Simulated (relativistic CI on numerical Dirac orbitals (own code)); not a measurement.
**Fm⁷¹⁺: computed level list**

Calculated at this level of theory: Dirac-Coulomb-Breit CI, separate exchange-only KLI orbitals for each configuration, model QED (radiative potential, 1s self-energy scaled to tabulated hydrogen-like ionisation energies), unscaled Slater integrals (own radial code, finite nucleus).

CI space (outside the closed core [Ar]): 3d10 4s, 3d10 4p, 3d10 4d, 3d10 4f, 3d10 5s, 3d10 5p, 3d10 5d, 3d10 5f, 3d10 5g, 3d9 4p2, 3d9 4s2, 3d8 4s 4p2, 3d10 6s, 3d9 4p 4d, 3d10 6p, 3d10 6d. Levels of other configurations are missing.

The lowest level is 3d10 4s 2S_1/2, with 100 % of that term; Hund's rules for 3d10 4s give 2S with J = 1/2, in agreement.

| No. | Configuration | Term | J | E (eV) | % | Next component (%) | Landé g | Lifetime (s) |
| --- | --- | --- | --- | --- | --- | --- | --- | --- |
| 1 | 3d10 4s | 2S | 1/2 | 0.00 | 100 |  | 1.986 |  |
| 2 | 3d10 4p | 2P° | 1/2 | 171.14 | 100 |  | 0.649 | 9.24e-12 |
| 3 | 3d10 4p | 2P° | 3/2 | 681.68 | 100 |  | 1.322 | 1.36e-13 |
| 4 | 3d10 4d | 2D | 3/2 | 922.50 | 100 |  | 0.788 | 1.08e-13 |
| 5 | 3d10 4d | 2D | 5/2 | 1023.08 | 100 |  | 1.190 | 8.61e-13 |
| 6 | 3d10 4f | 2F° | 5/2 | 1272.00 | 100 |  | 0.847 | 1.14e-12 |
| 7 | 3d10 4f | 2F° | 7/2 | 1303.20 | 100 |  | 1.133 | 2.11e-12 |
| 8 | 3d10 5s | 2S | 1/2 | 2329.75 | 100 |  | 1.992 | 1.67e-14 |
| 9 | 3d10 5p | 2P° | 1/2 | 2413.63 | 100 |  | 0.656 | 1.83e-14 |
| 10 | 3d10 5p | 2P° | 3/2 | 2657.37 | 100 |  | 1.327 | 4.63e-14 |
| 11 | 3d10 5d | 2D | 3/2 | 2774.07 | 100 |  | 0.792 | 3.54e-14 |
| 12 | 3d10 5d | 2D | 5/2 | 2823.66 | 100 |  | 1.194 | 2.55e-14 |
| 13 | 3d10 5f | 2F° | 5/2 | 2935.53 | 100 |  | 0.851 | 1.40e-14 |
| 14 | 3d10 5f | 2F° | 7/2 | 2952.82 | 100 |  | 1.137 | 1.39e-14 |
| 15 | 3d10 5g | 2G | 7/2 | 3014.71 | 100 |  | 0.883 | 7.84e-15 |
| 16 | 3d10 5g | 2G | 9/2 | 3022.56 | 100 |  | 1.106 | 7.97e-15 |
| 17 | 3d9 4s2 | 2D | 5/2 | 3195.65 | 100 |  | 1.178 | 2.14e-11 |
| 18 | 3d9 4s2 | 2D | 3/2 | 3474.47 | 100 |  | 0.775 | 7.17e-12 |
| 19 | 3d10 6s | 2S | 1/2 | 3501.40 | 100 |  | 1.996 | 1.91e-14 |
| 20 | 3d9 4p2 | 2D | 5/2 | 3538.03 | 37 | 18 4D | 1.179 |  |
| 21 | 3d10 6p | 2P° | 1/2 | 3548.16 | 100 |  | 0.659 | 2.00e-14 |
| 22 | 3d10 6p | 2P° | 3/2 | 3683.38 | 100 |  | 1.329 | 4.71e-14 |
| 23 | 3d10 6d | 2D | 3/2 | 3748.57 | 100 |  | 0.795 | 3.59e-14 |
| 24 | 3d10 6d | 2D | 5/2 | 3776.70 | 100 |  | 1.196 | 2.63e-14 |
| 25 | 3d9 4p2 | 2D | 3/2 | 3818.81 | 43 | 32 4F | 0.774 |  |
| 26 | 3d9 4p2 | 4D | 7/2 | 4039.00 | 46 | 41 4F | 1.293 |  |
| 27 | 3d9 4p2 | 2D | 3/2 | 4043.41 | 32 | 26 4D | 1.138 |  |
| 28 | 3d9 4p2 | 2F | 5/2 | 4044.68 | 45 | 27 4P | 1.146 |  |
| 29 | 3d9 4p2 | 2G | 9/2 | 4046.16 | 66 | 34 4F | 1.169 |  |
| 30 | 3d9 4p2 | 2P | 3/2 | 4049.99 | 51 | 41 2D | 1.097 |  |
| 31 | 3d9 4p2 | 2D | 5/2 | 4050.80 | 61 | 24 4P | 1.240 |  |
| 32 | 3d9 4p2 | 2P | 1/2 | 4050.87 | 51 | 41 2S | 1.229 |  |
| 33 | 3d9 4p2 | 2F | 7/2 | 4053.08 | 72 | 13 4F | 1.147 |  |
| 34 | 3d9 4p 4d | 4P° | 1/2 | 4260.35 | 58 | 20 4D° | 1.808 |  |
| 35 | 3d9 4p 4d | 4D° | 3/2 | 4264.45 | 36 | 20 4P° | 1.142 |  |
| 36 | 3d9 4p 4d | 2H° | 9/2 | 4265.74 | 40 | 27 4H° | 0.986 |  |
| 37 | 3d9 4p 4d | 4F° | 5/2 | 4269.49 | 32 | 19 2D° | 1.040 |  |
| 38 | 3d9 4p 4d | 4G° | 7/2 | 4270.43 | 28 | 25 2G° | 1.008 |  |
| 39 | 3d9 4p 4d | 2P° | 3/2 | 4292.59 | 32 | 24 4P° | 1.348 |  |
| 40 | 3d9 4p 4d | 2F° | 7/2 | 4293.95 | 36 | 24 2G° | 1.071 |  |
| 41 | 3d9 4p 4d | 2D° | 5/2 | 4298.27 | 32 | 19 2F° | 1.144 |  |
| 42 | 3d9 4p2 | 4D | 1/2 | 4315.26 | 80 | 16 2P | 0.163 |  |
| 43 | 3d9 4p2 | 4F | 3/2 | 4321.34 | 42 | 25 4D | 0.858 |  |
| 44 | 3d9 4p2 | 4F | 5/2 | 4322.37 | 55 | 22 2D | 1.035 |  |
| 45 | 3d9 4p2 | 2G | 7/2 | 4325.63 | 60 | 24 2F | 0.993 |  |
| 46 | 3d9 4p2 | 2P | 1/2 | 4329.17 | 43 | 34 4P | 1.648 |  |
| 47 | 3d9 4p2 | 2F | 5/2 | 4332.15 | 52 | 25 2D | 1.044 |  |
| 48 | 3d9 4p2 | 2D | 3/2 | 4333.27 | 41 | 28 2P | 1.179 |  |
| 49 | 3d9 4p 4d | 2P° | 1/2 | 4379.20 | 48 | 25 4P° | 1.336 |  |
| 50 | 3d9 4p 4d | 4F° | 9/2 | 4379.30 | 57 | 21 4G° | 1.233 |  |
| 51 | 3d9 4p 4d | 2D° | 3/2 | 4380.20 | 51 | 21 2P° | 0.993 |  |
| 52 | 3d9 4p 4d | 2H° | 11/2 | 4383.51 | 42 | 32 4H° | 1.136 |  |
| 53 | 3d9 4p 4d | 2D° | 5/2 | 4386.53 | 31 | 27 4P° | 1.244 |  |
| 54 | 3d9 4p 4d | 4D° | 7/2 | 4388.24 | 31 | 30 2F° | 1.187 |  |
| 55 | 3d9 4p 4d | 2P° | 3/2 | 4389.49 | 29 | 29 2D° | 1.278 |  |
| 56 | 3d9 4p 4d | 2F° | 7/2 | 4390.16 | 30 | 26 4D° | 1.165 |  |
| 57 | 3d9 4p 4d | 2F° | 5/2 | 4391.43 | 38 | 28 2D° | 1.085 |  |
| 58 | 3d9 4p 4d | 2G° | 9/2 | 4392.41 | 38 | 27 4G° | 1.126 |  |
| 59 | 3d9 4p 4d | 2P° | 1/2 | 4430.88 | 44 | 40 4D° | 0.648 |  |
| 60 | 3d9 4p 4d | 4H° | 7/2 | 4541.99 | 60 | 31 2G° | 0.759 |  |
| 61 | 3d9 4p 4d | 2D° | 3/2 | 4547.75 | 44 | 38 4F° | 0.752 |  |
| 62 | 3d9 4p 4d | 4G° | 5/2 | 4552.95 | 46 | 39 2F° | 0.762 |  |
| 63 | 3d9 4p2 | 4F | 9/2 | 4559.06 | 66 | 34 2G | 1.241 |  |
| 64 | 3d9 4p2 | 2F | 7/2 | 4559.14 | 52 | 38 4D | 1.233 |  |
| 65 | 3d9 4p2 | 2P | 1/2 | 4561.39 | 68 | 20 2S | 0.975 |  |
| 66 | 3d9 4p 4d | 2P° | 1/2 | 4561.55 | 50 | 28 4D° | 0.828 |  |
| 67 | 3d9 4p2 | 2D | 5/2 | 4564.93 | 62 | 18 4D | 1.225 |  |
| 68 | 3d9 4p2 | 2P | 3/2 | 4566.07 | 48 | 33 2D | 1.200 |  |
| 69 | 3d9 4p 4d | 2F° | 5/2 | 4574.08 | 41 | 37 4G° | 0.790 |  |
| 70 | 3d9 4p2 | 2D | 5/2 | 4578.61 | 64 | 14 2F | 1.181 |  |

Energies count from the lowest computed level; ° marks odd parity; lifetimes are radiative, by E1, M1, E2, M2 decay to levels of this space only; some are left blank where a channel outside the calculation adds to the decay or the decay crosses a small, uncertain gap.

The mean weight of the leading LS term, summed over parents, in these 70 levels is 64 %, and that of the leading jj configuration (from the same eigenvectors) 100 %, so jj coupling describes them better and the LS labels are nominal.

At this charge energies of transitions that change n are usually good to better than 1 %, and those within a shell (Δn = 0) to a few per cent.

LS names give the leading component of a level, which can be under half, so a name can repeat, a term be missing and a line seem to break the LS rules.

Cost: the calculation behind this took 1.2 s on one thread (processor not recorded).
